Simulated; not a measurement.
Cost and result up the ladder for closo-2,3-C2B3 (C₂H₅B₃) (10 atoms). Total charge 0; singlet. Geometry: r2SCAN-D4/def2-SVP.

```csv
atom,x (Å),y (Å),z (Å)
B1,0.327,-1.215,0.173
B2,-0.363,1.211,-0.153
B3,-0.928,-0.183,0.533
C4,-0.003,-0.122,-0.888
C5,0.708,0.264,0.482
H6,0.209,-0.200,-1.956
H7,1.673,0.596,0.868
H8,0.808,-2.301,0.230
H9,-0.492,2.365,-0.412
H10,-1.938,-0.417,1.122
```

The program on 2 threads of Arm Neoverse V1 on a shared host. Times are rough, and most runs start from the orbitals of an earlier one. ωB97X-V/def2-TZVP serves as the yardstick here, not as an exact answer. Differences are given only for rows in sets of like size (and for xTB, whose basis is part of the method), since another set adds its own error. Binding counts from free atoms at the same level (B doublet, C triplet, H doublet; other spins of the atoms weren't run), without zero-point energy or a counterpoise term.

Correlated methods freeze 5 core orbitals. Another isomer (singlet) lies 2.43 eV lower at PBE0-D4/def2-TZVP; other spin states weren't run for this one.

Correlated methods converge slowly with the basis.

| level | functions | binding energy per atom (eV) | difference from ωB97X-V/def2-TZVP (eV) |
| --- | --- | --- | --- |
| HF/STO-3G | 30 | 4.14 | – |
| PBE0-D4/def2-TZVP | 185 | 4.26 | 0.09 |
| PBE-D4/def2-SVP | 95 | 4.38 | – |
| CCSD(T)/def2-TZVP | 185 | 3.99 | -0.18 |
| CAM-B3LYP-D4/def2-TZVP | 185 | 4.16 | -0.01 |
| PBE-D4/def2-TZVP (with forces) | 185 | 4.32 | 0.15 |
| BLYP-D4/def2-TZVP | 185 | 4.12 | -0.05 |
| ωB97X-V/def2-TZVP | 185 | 4.17 | 0.00 |
| r2SCAN-D4/def2-TZVP | 185 | 4.24 | 0.07 |
| PBE0-D4/def2-SVP | 95 | 4.32 | – |

Estimate how long each takes.

HF/STO-3G 0.15 s; PBE-D4/def2-SVP 1.2 s; PBE0-D4/def2-SVP 1.4 s; BLYP-D4/def2-TZVP 2.7 s; PBE0-D4/def2-TZVP 2.9 s; PBE-D4/def2-TZVP (with forces) 3.1 s; CAM-B3LYP-D4/def2-TZVP 3.3 s; r2SCAN-D4/def2-TZVP 4.5 s; ωB97X-V/def2-TZVP 8.5 s; CCSD(T)/def2-TZVP 49 s. On shared hardware such times vary by a factor of up to 3.
